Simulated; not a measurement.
Consider the formal exchange of groups at a C–C bond: `C=CCC#N` + `[Cl][GaH][Cl]` → `C=[CH][Ga]([Cl])[Cl]` + `CC#N`.

Computed with an electronic-structure code on PBE0-D4/def2-TZVP structures; ΔE is electronic, products minus reactants. CCSD(T)/CBS adds triple-zeta CCSD(T) − MP2 to the extrapolated MP2 energy (def2 sets, frozen cores). This one scheme is used for every species. DFT in def2-TZVPP. For Ga outer-core shells are correlated without core-valence functions, which leaves a few kJ/mol of doubt a bond. Scalar relativity is left out up to krypton. One conformer a species, not always the lowest.

```json
{"level": "PBE0-D4", "ΔE (kJ/mol)": "-39.0"}
{"level": "PBE", "ΔE (kJ/mol)": "-38.9"}
```

Question: What does CCSD(T)/CBS give? (Best estimate.)

Answer: The calculation gave: -44.4 kJ/mol. The listed levels differ from it by 5.4, 5.5 kJ/mol.

Largest T1 diagnostic among the species: 0.012.

In def2-TZVPP, CCSD(T) changes the Hartree–Fock value by −4.8 kJ/mol (the triples alone add −0.9 kJ/mol) and MP2 changes it by −6.9 kJ/mol.

CCSD(T)/CBS has its own doubt, a few kJ/mol and more with outer-core shells, so smaller differences from it don't rank the levels.

Wall times of runs on species here (4 to 10 atoms): PBE0-D4/def2-TZVPP single point (4 runs), 0.55 to 3.7 s each; CCSD(T)/def2-TZVPP single point (4 runs), 3.1 s to 2.5 min each. They ran on 2 to 4 threads of Arm Neoverse V2 or Intel Xeon Platinum 8488C (where recorded). Some hosts were shared, so the times are rough. The program was a development build.
